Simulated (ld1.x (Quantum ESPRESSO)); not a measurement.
**Building the PAW potential for Ru (Z = 44) (revPBE, scalar-relativistic).**

Ru, PAW, made with ld1.x (Quantum ESPRESSO) 7.5 (revPBE, scalar-relativistic). Core [Kr], reference 4d7 5s1 5p0. Waves: 5s (bound): rcut 1.84, rcutus 2.56 bohr; 5s channel at 0.1 Ry: rcut 1.84, rcutus 2.56 bohr; 5p (bound, empty): rcut 3.02, rcutus 3.70 bohr; 5p channel at 4.5 Ry: rcut 3.02, rcutus 3.70 bohr; 4d (bound): rcut 2.00, rcutus 2.16 bohr; 4d channel at 3.45 Ry: rcut 2.00, rcutus 2.16 bohr; 4f channel at 0.2 Ry: rcut 3.12, rcutus 4.20 bohr; 4f channel at 1.65 Ry: rcut 3.12, rcutus 4.20 bohr. Local part: all-electron potential smoothed inside 2.20 bohr (lloc = -1). Core correction: a·sin(br)/r model core, default radius (core density twice the valence density). Augmentation charge: PSQ, radius 1.74 bohr.

All-electron outer shells of the reference configuration (revPBE, scalar-relativistic, ld1.x):

```
shell  level (eV)  outermost node (bohr)  outermost maximum (bohr)
   4s      -76.31                   0.48                      0.92
   4p      -46.36                   0.49                      0.98
   4d       -5.14                   0.48                      1.21
   5s       -4.14                   1.24                      2.73
   5p       -0.88                   1.41                      4.02
```

Calculated quality:

```
Cutoffs needed                            : 21 Ry and 40 Ry (the cutoffs (Ry, on a coarse ladder) from which the occupation-weighted sum of valence levels, in a spherical-Bessel basis at the reference potential, stays within 10 and 1 mRy of its value at 400 Ry)
Ghost test                                : no extra level below or beside the all-electron valence levels (s, p, d, f tested) (spherical-Bessel basis up to 400 Ry, 20 bohr box)
Largest excitation error                  : -414 meV (all-electron minus pseudo) for 4d5 5s0 5p0, out of 7 test configurations
Lowest eigenvalue of the overlap operator : 0.13 (p channel)
Density cutoff estimated by the generator : 201 Ry
```

Generation and tests took about 1.8 s on one core of a shared server CPU.
